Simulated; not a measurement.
Species: the barium ion Ba40+. Configuration: [Ne] 3s2 3p4. Method: scalar-relativistic Kohn-Sham, PW91, spin-polarised, spherical densities, finite nucleus; open shells are filled with parallel spins first (spin-orbit coupling, left out, can overturn this in heavy ions); Fermi nuclear charge, rms radius 4.8378 fm; computed with a radial shooting solver on a logarithmic mesh with Libxc functionals.

Local quantities along the radius. ELF = 1/(1 + alpha^2) is the electron localisation function; alpha = (tau - tau_W)/tau_unif compares the Pauli kinetic energy density with that of the uniform gas (summed over spins); s = |grad rho|/(2 (3 pi^2)^(1/3) rho^(4/3)) is the reduced gradient; -r V(r) is the screened charge that the Kohn-Sham potential of spin up presents (atomic units). tau is taken from the large components.

| r (bohr) | ELF | alpha | s | -r V(r) |
|---|---|---|---|---|
| 0.001005 | 0.999 | 0.02268 | 0.7994 | 55.84 |
| 0.001247 | 0.999 | 0.02279 | 0.7215 | 55.79 |
| 0.001547 | 0.999 | 0.02325 | 0.6599 | 55.72 |
| 0.001921 | 0.999 | 0.02413 | 0.6121 | 55.64 |
| 0.002384 | 0.999 | 0.02555 | 0.5761 | 55.54 |
| 0.002982 | 0.999 | 0.02780 | 0.5497 | 55.41 |
| 0.003701 | 0.999 | 0.03101 | 0.5337 | 55.26 |
| 0.004593 | 0.999 | 0.03573 | 0.5263 | 55.07 |
| 0.005701 | 0.998 | 0.04281 | 0.5276 | 54.84 |
| 0.007075 | 0.997 | 0.05370 | 0.5376 | 54.55 |
| 0.008852 | 0.995 | 0.07200 | 0.5581 | 54.20 |
| 0.01099 | 0.990 | 0.1021 | 0.5884 | 53.78 |
| 0.01363 | 0.976 | 0.1561 | 0.6295 | 53.30 |
| 0.01692 | 0.937 | 0.2585 | 0.6787 | 52.72 |
| 0.021 | 0.827 | 0.4579 | 0.7242 | 52.06 |
| 0.02628 | 0.588 | 0.8366 | 0.7304 | 51.27 |
| 0.03261 | 0.370 | 1.304 | 0.6384 | 50.41 |
| 0.04047 | 0.324 | 1.445 | 0.4530 | 49.46 |
| 0.05023 | 0.463 | 1.076 | 0.3148 | 48.46 |
| 0.06284 | 0.695 | 0.6632 | 0.3189 | 47.37 |
| 0.07799 | 0.818 | 0.4717 | 0.4298 | 46.28 |
| 0.0968 | 0.815 | 0.4772 | 0.6129 | 45.20 |
| 0.1201 | 0.570 | 0.8687 | 0.8312 | 44.16 |
| 0.1491 | 0.185 | 2.098 | 0.8046 | 43.20 |
| 0.1865 | 0.248 | 1.744 | 0.3680 | 42.43 |
| 0.2315 | 0.718 | 0.6267 | 0.3954 | 41.90 |
| 0.2873 | 0.882 | 0.3652 | 0.7548 | 41.36 |
| 0.3566 | 0.848 | 0.4235 | 1.420 | 40.91 |
| 0.4426 | 0.597 | 0.8211 | 2.882 | 40.56 |
| 0.5537 | 0.120 | 2.710 | 7.145 | 40.70 |
| 0.6872 | 0.004 | 15.10 | 22.02 | 40.12 |
| 0.8529 | 0.000 | 164.0 | 92.04 | 40.00 |

On this mesh the ELF has minima near r = 0.036, 0.17 bohr, which separate the shells, and maxima near 0.087 (0.83), 0.29 (0.88).

Self-consistent cycle (total energy in hartree, residual of the potential): 1: -6730.893058, 7e+01; 2: -6741.114828, 5e+01; 3: -6749.281707, 4e-01; 4: -6749.310683, 2e-01; 5: -6749.306226, 5e-03; 6: -6749.306303, 2e-04; 7: -6749.306303, 1e-04; 8: -6749.306303, 4e-05; 9: -6749.306303, 5e-06; 10: -6749.306303, 2e-06; 11: -6749.306303, 2e-06; 12: -6749.306303, 2e-08; 13: -6749.306303, 8e-09.

Time and hardware: the run behind this took 0.17 s of wall time on one thread of Arm Neoverse N1. The host was shared with other jobs, which can slow a run.
